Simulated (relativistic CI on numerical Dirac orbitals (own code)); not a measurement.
**Inner-shell lines of Hs⁸⁷⁺**

These numbers are calculated, not measured: Dirac-Coulomb-Breit CI, separate exchange-only KLI orbitals for each configuration, model QED (radiative potential, 1s self-energy scaled to tabulated hydrogen-like ionisation energies), valence Slater integrals scaled by 0.85 (own radial code, finite nucleus).

Configurations in the expansion (outside the closed core 2s2 2p6 3s2 3p6): 1s2 3d3, 1s 3d3 4p. Levels of other configurations are missing.

The table holds the strongest lines. The upper levels have an inner-shell vacancy. Auger decay, open to those above the ionisation limit, is not computed, and radiative decays to configurations outside the model are missing too. Absolute energies can be off by a few tenths of a per cent, and at this charge the scaling can make term splittings too narrow, so close lines can change order. LS names give the leading component, which can be well under half, for lower levels too. Brackets number the levels in order of energy.

```csv
λ (Å),Upper,Lower,A (s⁻¹),gA (s⁻¹)
0.0717395,1s 3d3 4p 2I°_13/2 [52],1s2 3d3 2H_11/2 [10],3.29e+15,4.60e+16
0.0713616,1s 3d3 4p 2D°_5/2 [140],1s2 3d3 2D_5/2 [7],7.02e+15,4.21e+16
0.0713603,1s 3d3 4p 2F°_7/2 [141],1s2 3d3 2D_5/2 [7],7.36e+15,5.89e+16
0.07136,1s 3d3 4p 2G°_7/2 [127],1s2 3d3 2G_7/2 [5],5.26e+15,4.21e+16
0.0713595,1s 3d3 4p 2H°_9/2 [129],1s2 3d3 2G_7/2 [5],6.69e+15,6.69e+16
0.0713594,1s 3d3 4p 2H°_9/2 [124],1s2 3d3 2H_9/2 [4],4.68e+15,4.68e+16
0.0713589,1s 3d3 4p 2I°_11/2 [125],1s2 3d3 2H_9/2 [4],6.60e+15,7.93e+16
0.0713557,1s 3d3 4p 2G°_9/2 [170],1s2 3d3 2H_11/2 [10],4.19e+15,4.19e+16
0.0713546,1s 3d3 4p 4D°_7/2 [179],1s2 3d3 4P_5/2 [12],7.42e+15,5.94e+16
0.0713544,1s 3d3 4p 4G°_9/2 [154],1s2 3d3 4F_7/2 [8],5.95e+15,5.95e+16
0.0713538,1s 3d3 4p 4G°_11/2 [160],1s2 3d3 4F_9/2 [9],5.92e+15,7.11e+16
0.0713535,1s 3d3 4p 2H°_11/2 [175],1s2 3d3 2H_11/2 [10],3.68e+15,4.42e+16
0.0713533,1s 3d3 4p 2G°_9/2 [161],1s2 3d3 4F_9/2 [9],4.11e+15,4.11e+16
0.0713525,1s 3d3 4p 2G°_9/2 [198],1s2 3d3 2F_7/2 [14],6.81e+15,6.81e+16
0.0713518,1s 3d3 4p 2I°_13/2 [184],1s2 3d3 2H_11/2 [10],6.80e+15,9.51e+16
0.0713515,1s 3d3 4p 2F°_5/2 [209],1s2 3d3 2D_3/2 [16],6.84e+15,4.11e+16
0.0713472,1s 3d3 4p 4G°_11/2 [214],1s2 3d3 4F_9/2 [17],7.34e+15,8.81e+16
0.0713471,1s 3d3 4p 2D°_5/2 [222],1s2 3d3 2P_3/2 [18],7.07e+15,4.24e+16
0.071347,1s 3d3 4p 2F°_7/2 [229],1s2 3d3 2D_5/2 [19],7.83e+15,6.27e+16
0.0713468,1s 3d3 4p 2G°_9/2 [215],1s2 3d3 4F_9/2 [17],7.31e+15,7.31e+16
```

The run behind this needed 0.3 s of wall time on one thread (processor not recorded).
